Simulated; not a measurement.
Reactions of `C=[CH][Al]([F])[SiH3]`.

Program: an electronic-structure code. Geometries: PBE0-D4/def2-TZVP. ΔE: electronic, gas phase. CCSD(T)/CBS adds triple-zeta CCSD(T) − MP2 to the extrapolated MP2 energy (def2 sets, frozen cores). This one scheme is used for every species. Functionals use def2-TZVPP. Each species was taken in one conformer, which may not be the lowest.

| reaction | PBE0-D4 (kJ/mol) | CCSD/CBS(def2) (kJ/mol) | CCSD(T)/CBS(def2) (kJ/mol) |
| --- | --- | --- | --- |
| `C=[CH][Al]([F])[SiH3]` + H–F → `C=[CH][Al]([F])[F]` + SiH₄ | -164 | -184 | -180 |
| `C=[CH][Al]([F])[SiH3]` + ethane → `C[CH2][Al]([F])[SiH3]` + ethylene | 22 | 23 | 23 |
| `C=[CH][Al]([F])[SiH3]` + H₂S → `[F][Al]([SiH3])[SH]` + ethylene | -109 | -109 | -108 |
| `C=[CH][Al]([F])[SiH3]` + NH₃ → `[NH2][Al]([F])[SiH3]` + ethylene | -83 | -90 | -88 |
| `C=[CH][Al]([F])[SiH3]` + CH₄ → `C=[CH][Al]([CH3])[SiH3]` + H–F | 190 | 200 | 197 |
| `C=[CH][Al]([F])[SiH3]` + H–F → `[F][Al]([F])[SiH3]` + ethylene | -170 | -182 | -178 |
| `C=[CH][Al]([F])[SiH3]` + `BC[SiH2]S` → `BC[SiH2]S[SiH3]` + `C=[CH][AlH][F]` | -50 | -54 | -56 |
| `C=[CH][Al]([F])[SiH3]` + HCl → `[F][Al]([SiH3])[Cl]` + ethylene | -154 | -160 | -157 |
| `C=[CH][Al]([F])[SiH3]` + CH₃SH → `C[S][Al]([F])[SiH3]` + ethylene | -102 | -100 | -101 |
| `C=[CH][Al]([F])[SiH3]` + `OB(O[SiH3])O[SiH3]` → `[SiH3]OB(O[SiH3])O[SiH3]` + `C=[CH][AlH][F]` | -76 | -99 | -96 |

Largest T1 diagnostic: 0.014, for `[F][Al]([F])[SiH3]`.

Wall times of runs on species here (2 to 16 atoms): PBE0-D4/def2-TZVPP single point (23 runs), 0.15 to 6 s each on 2 to 4 threads, plus one NVIDIA H100 GPU for 2 of the runs; PBE0-D4/def2-TZVP vibrational analysis (17 runs), 1.2 s to 3.4 min each on 2 to 4 threads, plus one NVIDIA H100 GPU for one of the runs. They ran on various AMD EPYC, Arm Neoverse and Intel Xeon processors (where recorded). Some hosts and some GPUs were shared, and the program was a development build.
